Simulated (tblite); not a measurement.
Compound: C₆H₇N₂ (doublet state).
Structure used (GFN2-xTB), in Å, numbered top down from 1:
```xyz
15
C6H7N2 angstrom
C      1.2361    1.6522   -0.0688
C      0.8177    0.3934   -0.0233
C      1.2940   -0.5194    1.0441
N      0.8016   -1.5937    1.3810
C     -0.1466   -0.2084   -1.0061
C     -1.2616   -0.9769   -0.2899
C     -2.1459   -0.0860    0.4048
N     -2.8356    0.6496    0.9453
H      1.9397    2.0502    0.6428
H      0.8748    2.3393   -0.8156
H      2.1781   -0.1321    1.5677
H      0.3966   -0.9111   -1.6454
H     -0.5634    0.5802   -1.6366
H     -1.8324   -1.5980   -0.9828
H     -0.7575   -1.6313    0.4609
```

Calculated harmonic vibrations of the isolated species, GFN2-xTB (tblite), most abundant isotopes, no scaling. This tight-binding method is rough: wavenumbers can miss measured ones by several per cent, in bad cases by 10 to 20. One conformer, not necessarily the lowest. Open shells enter through the occupations alone, without spin polarisation, and single modes of such species can be off by tens of per cent.

Harmonic wavenumbers (cm⁻¹): 56.2, 69.6, 145.0, 200.4, 252.1, 346.8, 388.8, 416.0, 443.4, 541.5, 605.1, 660.4, 787.4, 829.5, 872.8, 905.6, 907.7, 954.5, 1007.0, 1071.1, 1107.5, 1153.8, 1169.5, 1242.5, 1283.0, 1302.1, 1382.6, 1409.1, 1448.8, 1673.3, 1768.9, 2397.5, 2629.3, 2810.7, 2953.5, 2978.8, 2981.1, 3103.4, 3128.9.

A = 2880, B = 1641, C = 1384 MHz; mass 107.061 u (most abundant isotopes); point group C1, symmetry number 1; spin multiplicity 2.

Question: What is the zero-point energy?

Answer: Half the sum of the wavenumbers: 24693 cm⁻¹ = 70.60 kcal/mol.

Question: What is S at 400 K and 1 bar for an ideal gas of classical rigid rotors and harmonic oscillators?

Answer: Translation 41.41, rotation 29.16, vibration 30.16, spin (R ln 2) 1.38: S = 102.1 cal/(mol K).

Question: And Cp and H(400 K) − H(0)?

Answer: Cp = 39.70 cal/(mol K), of which vibrations give 31.75 (their classical limit is 39 R = 77.5); H(400 K) − H(0) = 9.53 kcal/mol without the zero-point energy, 6.35 from vibrations.

Question: What must be added to the electronic energy to get the Gibbs energy at 400 K and 1 bar?

Answer: ZPE + [H(400 K) − H(0)] − T·S = 70.60 + 9.53 − 40.84 = 39.29 kcal/mol.

Question: Which modes carry the vibrational entropy at 400 K?

Answer: 56.2 cm⁻¹: 5.17; 69.6 cm⁻¹: 4.74; 145.0 cm⁻¹: 3.30; 200.4 cm⁻¹: 2.68; 252.1 cm⁻¹: 2.25; 346.8 cm⁻¹: 1.67 cal/(mol K); the other 33 give 10.35 together.

Hindered rotation and anharmonicity are outside this model. Other conformers, if any are populated, would add a mixing term that is left out. The structure is chiral; the term R ln 2 for an equal mix with its mirror image is left out.

The run took 0.32 s on an Arm Neoverse V2 with one thread, no GPU, shared host with 96 logical CPUs at a one-minute load of 20. The figure is for the frequency step alone.
